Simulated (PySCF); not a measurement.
**Radial density of Ra⁴⁹⁺ (radium, charge +49)**

PW91, [Kr] 4d3, high-spin 4F determinant. Calculation: PySCF 2.14, in an even-tempered Gaussian basis (17 s from 6.1 bohr⁻², ratio 2.5; 12 p from 8 bohr⁻², ratio 2.5; 8 d from 8 bohr⁻², ratio 2.5; 4 f from 34 bohr⁻², ratio 2.7; 3 g from 51 bohr⁻², ratio 2.7); no relativity, point nucleus.

```tsv
r (bohr)	4πr²ρ (e/bohr)	4πr²(ρα − ρβ)
0.000340	0.6730	0.0000
0.000572	1.828	0.0000
0.000962	4.828	0.0000
0.00162	12.17	-0.0001
0.00272	28.36	-0.0002
0.00458	57.98	-0.0004
0.00770	95.59	-0.0004
0.0130	114.3	0.0030
0.0218	105.9	0.0537
0.0366	137.4	0.5363
0.0616	153.8	2.8823
0.104	134.7	4.7623
0.174	111.3	-0.0035
0.293	51.41	11.6872
0.493	14.56	3.2186
0.830	0.09724	0.0266
```

A non-relativistic calculation at this Z misses sizeable relativistic shifts. Spin-orbit coupling is strong in this species (close to jj coupling), so the high-spin LS determinant is a model state, not a physical level.

Task: Where is the radial spin density 4πr²(ρα − ρβ) most negative, and why is it negative at all?

Result: Around r = 0.174 bohr, down to -0.0035 e/bohr: exchange with the open shell polarises the paired shells in an unrestricted calculation.
